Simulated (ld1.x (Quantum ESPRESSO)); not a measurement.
Building the ultrasoft potential for americium (PBE, scalar-relativistic).

```json
{
  "Element": "Am (Z = 95)",
  "Generator": "ld1.x (Quantum ESPRESSO) 7.5",
  "Type": "ultrasoft",
  "Functional": "PBE",
  "Relativity": "scalar-relativistic",
  "Frozen core": "[Rn]",
  "Valence charge": "9",
  "Reference configuration": "5f6 6d0 7s0 7p0 (charge +3)",
  "Partial waves": "7s (bound, empty): rcut 2.60, rcutus 3.05 bohr; 7s channel at 1.4 Ry: rcut 2.60, rcutus 3.05 bohr; 7p (bound, empty): rcut 2.95, rcutus 3.25 bohr; 7p channel at 2.55 Ry: rcut 2.95, rcutus 3.25 bohr; 6d (bound, empty): rcut 3.55, rcutus 3.95 bohr; 6d channel at -0.85 Ry: rcut 3.55, rcutus 3.95 bohr; 5f (bound): rcut 1.55, rcutus 1.70 bohr; 5f channel at -1.8 Ry: rcut 1.55, rcutus 1.70 bohr",
  "Local potential": "all-electron potential smoothed inside 1.35 bohr (lloc = -1)",
  "Core correction": "Bessel-smoothed model core inside 1.60 bohr",
  "Augmentation charge": "PSQ, inside the norm-conserving radii"
}
```

All-electron outer shells of the reference configuration (PBE, scalar-relativistic, ld1.x):

```tsv
shell	level (eV)	outermost node (bohr)	outermost maximum (bohr)
6s	-77.75	0.73	1.26
6p	-48.71	0.83	1.50
5f	-29.55	0.41	0.95
6d	-22.95	1.00	2.08
7s	-22.94	1.61	2.92
7p	-16.47	1.98	3.61
```

Question: What does a ghost test show?

Answer: Ghost states, extra bound levels that the all-electron valence spectrum of the same l lacks: p at -159.9 eV, s at -94.6 eV, s at -61.6 eV (d not tested). A true bound ghost makes a file unfit for plane-wave use. The logarithmic derivative shows an extra or strongly shifted pseudo pole above the reference energy (d near -0.54 Ry).

Question: Is the overlap operator S = 1 + Σ q|β⟩⟨β| positive definite (Bessel basis up to 400 Ry)?

Answer: No: its lowest eigenvalue is -2.209, in the d channel, so the generalised eigenproblem breaks down once the basis is large enough.

Test run stopped at test 1 of 7 (negative rho).

Its overlap operator is not positive definite in a basis up to 400 Ry (lowest eigenvalue d -2.21), so the file is unfit for use: the generalised eigenproblem breaks down once the basis is large enough, and its test numbers describe a broken file.

The run behind this needed 1.8 s on one thread (processor not recorded).
